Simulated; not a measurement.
Computed with an electronic-structure code on PBE0-D4/def2-TZVP structures; ΔE is electronic, products minus reactants. CCSD(T)/CBS is the MP2 limit (def2-TZVPP, def2-QZVPP) plus CCSD(T) − MP2 in def2-TZVPP, frozen cores. This one scheme is used for every species. DFT in def2-TZVPP. def2 core potentials past Kr. For In outer-core shells are correlated without core-valence functions, which leaves a few kJ/mol of doubt a bond. Each species was taken in one conformer, which may not be the lowest.

Consider the redistribution: `C[O][In]([CH3])[O]C` + `CBF` → `C[O][In]([CH3])[F]` + `CBOC`.

`C[O][In]([CH3])[O]C`:

Z-matrix (Å, degrees):
```
C
O 1 1.400
H 1 1.099 2 112.6
H 1 1.098 2 113.2 3 -122.1
H 1 1.096 2 108.7 3 118.8
In 2 1.987 1 126.7 3 68.6
O 6 1.987 2 115.3 1 0.9
C 6 2.122 2 122.2 1 -179.0
C 7 1.400 6 126.7 2 0.8
H 8 1.089 6 109.4 2 -126.0
H 8 1.090 6 109.3 2 114.8
H 8 1.088 6 109.6 2 -5.4
H 9 1.099 7 112.6 6 68.9
H 9 1.098 7 113.2 6 -53.2
H 9 1.096 7 108.7 6 -172.4
```

`CBF`:

Cartesian coordinates in Å:
```
C -0.255 0.084 0.633
B 0.315 -0.100 -0.799
F 1.376 -0.868 -1.009
H 0.295 -0.459 1.403
H -1.305 -0.231 0.655
H -0.271 1.150 0.890
H -0.155 0.425 -1.773
```

`C[O][In]([CH3])[F]`:

Z-matrix (Å, degrees):
```
C
O 1 1.408
H 1 1.097 2 109.7
H 1 1.096 2 113.4 3 -120.9
H 1 1.097 2 109.7 3 118.3
In 2 1.966 1 122.6 3 120.8
F 6 1.965 2 106.1 1 0.0
C 6 2.116 2 132.7 1 -179.9
H 8 1.088 6 108.8 2 -174.6
H 8 1.089 6 109.5 2 -54.2
H 8 1.089 6 109.3 2 65.3
```

`CBOC`:

```xyz
11

C     1.758    0.308   -0.697
B     0.499   -0.228    0.054
O    -0.690    0.381   -0.122
C    -1.864   -0.057    0.526
H     1.552    1.180   -1.320
H     2.547    0.564    0.019
H     2.184   -0.481   -1.328
H     0.552   -1.180    0.796
H    -2.262    0.760    1.132
H    -1.667   -0.921    1.167
H    -2.608   -0.326   -0.227
```

```json
{"level": "ωB97M-V", "ΔE (kJ/mol)": "-50.5"}
{"level": "HF/def2-QZVPP", "ΔE (kJ/mol)": "-48.1"}
```

**Question.** What does CCSD(T)/CBS give? (An estimate is asked.)

**Answer.** The program gave: -47.0 kJ/mol. The listed levels differ from it by -3.5, -1.1 kJ/mol.

Largest T1 diagnostic among the species: 0.016.

The D4 term adds +3.6 kJ/mol with B3LYP and +2.3 kJ/mol with PBE0; it sums over pairs of atoms, weighted by their polarisabilities, and B3LYP, whose exchange is more repulsive, gets the larger term. Leaving LDA and LC-ωPBE aside and taking each functional with its dispersion term where it has one, the values, not all of them listed here, spread over 4.0 kJ/mol, from B97M-V to BHLYP-D4.

B3LYP here is the variant with VWN-RPA as its local correlation; programs differ in this.

CCSD(T)/CBS has its own doubt, a few kJ/mol and more with outer-core shells, so smaller differences from it don't rank the levels.

Wall-clock times of runs on species here (7 to 15 atoms): LC-wPBE/def2-TZVPP single point (3 runs), 1.9 to 9.5 s each on 2 to 4 threads, plus one NVIDIA H100 GPU for one of the runs; PBE0-D4/def2-TZVPP single point (4 runs), 1.7 to 4.5 s each on 2 to 4 threads, plus one NVIDIA H100 GPU for one of the runs; wB97M-V/def2-TZVPP single point (4 runs), 5.5 to 18 s each on 2 to 4 threads, plus one NVIDIA H100 GPU for one of the runs; CCSD(T)/def2-QZVPP single point, 14 s on one NVIDIA H100 GPU, with 2 threads; MP2/def2-QZVPP single point (3 runs), 11 to 39 s each on 2 to 4 threads, plus one NVIDIA H100 GPU for one of the runs; PBE0-D4/def2-TZVP vibrational analysis (4 runs), 48 s to 5.5 min each on 2 to 4 threads, plus one NVIDIA H100 GPU for one of the runs. They ran on AMD EPYC 7R13 or Arm Neoverse V2 (where recorded). Some hosts and some GPUs were shared with other jobs. The program was a development build.
